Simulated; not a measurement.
Bh, 107 electrons, occupied as [Rn] 5f14 6d5 7s2.

Calculated with a radial shooting solver on a logarithmic mesh with Libxc functionals: scalar-relativistic Kohn-Sham, PBE, spin-polarised, spherical densities, point nucleus; open shells are filled with parallel spins first (spin-orbit coupling, left out, can overturn this in heavy ions); hard spherical wall at 1.5 bohr.

Energy parts (eV):
total: -1128753.21
kinetic: 1469105.16
electron-nucleus: -3007478.17
Hartree: 427067.57
exchange-correlation: -17447.77

Orbitals (lengths in bohr, moments of r in powers of bohr):
| orbital | occ. | eigenvalue (eV) | <r^4> |
|---|---|---|---|
| 1s up | 1 | -170567.8 | 8.163e-08 |
| 1s down | 1 | -170567.7 | 8.163e-08 |
| 2s up | 1 | -33785.60 | 0.00001027 |
| 2s down | 1 | -33784.59 | 0.00001027 |
| 2p up | 3 | -25985.88 | 0.00001162 |
| 2p down | 3 | -25984.94 | 0.00001162 |
| 3s up | 1 | -8775.858 | 0.0003648 |
| 3s down | 1 | -8775.390 | 0.0003648 |
| 3p up | 3 | -6684.372 | 0.0005134 |
| 3p down | 3 | -6683.882 | 0.0005134 |
| 3d up | 5 | -5317.075 | 0.0004092 |
| 3d down | 5 | -5316.283 | 0.0004092 |
| 4s up | 1 | -2295.194 | 0.006952 |
| 4s down | 1 | -2294.301 | 0.006951 |
| 4p up | 3 | -1620.619 | 0.01092 |
| 4p down | 3 | -1619.825 | 0.01092 |
| 4d up | 5 | -1100.853 | 0.01343 |
| 4d down | 5 | -1099.903 | 0.01341 |
| 4f up | 7 | -598.2572 | 0.01296 |
| 4f down | 7 | -597.3070 | 0.01294 |
| 5s up | 1 | -436.9419 | 0.1119 |
| 5s down | 1 | -434.8155 | 0.1122 |
| 5p up | 3 | -223.4457 | 0.2081 |
| 5p down | 3 | -221.6220 | 0.2081 |
| 5d up | 5 | -46.2072 | 0.3603 |
| 5d down | 5 | -44.5003 | 0.3579 |
| 6s up | 1 | 55.7485 | 1.012 |
| 6s down | 1 | 59.0350 | 1.002 |
| 5f up | 7 | 119.6293 | 0.6095 |
| 5f down | 7 | 121.7251 | 0.6010 |
| 6p up | 3 | 140.6048 | 1.196 |
| 6p down | 3 | 144.9039 | 1.188 |
| 6d up | 5 | 238.8569 | 1.258 |
| 6d down | 0 | 243.5075 | 1.255 |
| 6f up | 0 | 358.4632 | 1.176 |
| 6f down | 0 | 362.7832 | 1.181 |
| 7s up | 1 | 420.6267 | 1.295 |
| 7s down | 1 | 423.5846 | 1.303 |
| 7p up | 0 | 541.2403 | 1.267 |
| 7p down | 0 | 543.9489 | 1.272 |
| 7d up | 0 | 658.2460 | 1.221 |
| 7d down | 0 | 660.9195 | 1.223 |

The highest occupied level is 7s down at 423.58 eV. The configuration is held as typed, so some empty levels lie below it. The density falls to 0.001 e/bohr^3 at r = 1.49 bohr. Spin moment in Bohr magnetons: 5.

Run time: the calculation behind this took 0.47 s of wall time on one thread (processor not recorded).
